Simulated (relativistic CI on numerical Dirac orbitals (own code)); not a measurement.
## Electric-dipole transitions in Bk¹⁶⁺

Calculated at this level of theory: Dirac-Coulomb-Breit CI, separate exchange-only KLI orbitals for each configuration, model QED, unscaled Slater integrals (own radial code, finite nucleus).

Configuration list (outside the closed core [Xe] 4f14): 5d10 5f 6s2, 5d10 6s2 6p, 5d10 5f 6s 6p, 5d10 5f3, 5d10 5f2 6s, 5d10 6s 6p2, 5d10 5f2 6p, 5d10 5f 6s 6d, 5d10 6s2 5g, 5d10 6s2 6d, 5d9 5f2 6s2, 5d10 5f 6s 6f, 5d10 6s2 7s, 5d10 5f 6p2, 5d10 6p3, 5d10 5g 6p2, 5d10 6p2 6d, 5d10 6s 6p 6d, 5d10 6p 6d2, 5d10 5f 6d2, 5d10 5g 6d2, 5d10 6d3. Double excitations out of closed p, d and f shells are left out; levels of such configurations are missing from the list, as are those of other unlisted configurations, and high levels can miss mixing partners. Some configurations lack a partner that the ground configuration has and come out too high, among them 5d9 5f2 6s2, 5d10 6s2 7s.

| λ vac (Å) | Lower | Upper | A (s⁻¹) | log gf | S velocity/length |
| --- | --- | --- | --- | --- | --- |
| 174.77 | 5d10 6s2 6p 2P°_1/2 [1] | 5d10 6s2 6d 2D_3/2 [123] | 2.31e+11 | 0.63 | 0.98 |
| 177.03 | 5d10 5f 6s 6p 4G_5/2 [5] | 5d10 5f 6s 6d 4G°_5/2 [196] | 9.96e+10 | 0.45 | 0.89 |
| 177.40 | 5d10 5f 6s 6p 4G_5/2 [5] | 5d10 5f 6s 6d 4H°_7/2 [194] | 1.30e+11 | 0.69 | 0.92 |
| 179.65 | 5d10 5f 6s 6p 4G_7/2 [6] | 5d10 5f 6s 6d 4H°_9/2 [199] | 1.19e+11 | 0.76 | 0.91 |
| 181.77 | 5d10 5f 6s 6p 4D_5/2 [10] | 5d10 5f 6s 6d 4F°_5/2 [198] | 1.47e+11 | 0.64 | 0.90 |
| 182.56 | 5d10 5f 6s 6p 4F_3/2 [7] | 5d10 5f 6s 6d 4F°_3/2 [195] | 1.55e+11 | 0.49 | 0.88 |
| 212.97 | 5d10 6s2 6p 2P°_3/2 [4] | 5d10 6s 6p2 2P_3/2 [142] | 1.95e+11 | 0.73 | 0.97 |
| 217.34 | 5d10 6s2 6p 2P°_1/2 [1] | 5d10 6s 6p2 2P_1/2 [54] | 1.34e+11 | 0.28 | 0.94 |
| 223.42 | 5d10 5f 6s 6p 4G_5/2 [5] | 5d10 5f 6p2 4G°_5/2 [131] | 4.65e+10 | 0.32 | 0.99 |
| 223.87 | 5d10 5f 6s2 2F°_7/2 [3] | 5d10 5f 6s 6p 2D_5/2 [65] | 6.59e+10 | 0.47 | 0.57 |
| 226.34 | 5d10 5f 6s2 2F°_5/2 [2] | 5d10 5f 6s 6p 2G_7/2 [52] | 6.82e+10 | 0.62 | 0.61 |
| 226.82 | 5d10 5f 6s2 2F°_7/2 [3] | 5d10 5f 6s 6p 2G_9/2 [62] | 7.35e+10 | 0.75 | 0.60 |
| 227.86 | 5d10 5f 6s2 2F°_5/2 [2] | 5d10 5f 6s 6p 2F_5/2 [50] | 4.84e+10 | 0.35 | 0.59 |
| 229.77 | 5d10 5f 6s2 2F°_7/2 [3] | 5d10 5f 6s 6p 2F_7/2 [59] | 6.46e+10 | 0.61 | 0.59 |
| 230.38 | 5d10 6s2 6p 2P°_3/2 [4] | 5d10 6s2 6d 2D_5/2 [127] | 1.19e+11 | 0.76 | 0.94 |
| 231.93 | 5d10 5f2 6s 2I_13/2 [32] | 5d10 5f2 6p 2K°_15/2 [184] | 6.98e+10 | 0.95 | 0.98 |
| 233.56 | 5d10 5f2 6s 4H_9/2 [12] | 5d10 5f2 6p 4I°_11/2 [135] | 4.97e+10 | 0.69 | 1.00 |
| 233.97 | 5d10 5f2 6s 4H_13/2 [20] | 5d10 5f2 6p 4I°_15/2 [159] | 6.80e+10 | 0.95 | 1.00 |
| 234.53 | 5d10 5f2 6s 4H_11/2 [15] | 5d10 5f2 6p 4I°_13/2 [144] | 5.68e+10 | 0.82 | 1.00 |
| 235.27 | 5d10 5f2 6s 4H_9/2 [13] | 5d10 5f2 6p 2H°_11/2 [140] | 3.46e+10 | 0.54 | 1.01 |

Terms are leading LS components. Brackets give the number of a level in order of energy, since labels repeat. The list gives strong lines, with weight on those to low levels, among the lowest 200 of 720 levels, so that lines to higher ones, which can be the strongest, are missing. Levels whose partners in the same complex of configurations lie outside the list can be far off, and so can their lines. Rates are taken at the computed energies, electric ones in the length gauge. A velocity-to-length ratio far from 1 marks an uncertain rate.

At this charge transitions that keep the count of f electrons are usually good to a few per cent. Terms inside the open d or f shell come out 10 to 20 % too wide with unscaled integrals. Levels that differ in their count of f electrons can be misplaced by several ten thousand cm⁻¹, since the correlation energy of f electrons is missing or only estimated; rates across such gaps can be off by orders of magnitude. The computed lowest level isn't the tabulated ground level, which NIST ASD gives as 5f 2F°5/2; for such ions that label comes from theory and may be the wrong one.

LS names give the leading component of a level, which can be under half, so a name can repeat, a term be missing and a line seem to break the LS rules.

The run behind this took 2.5 s of wall time on one thread of Arm Neoverse V1. The host was shared, so the time is rough.
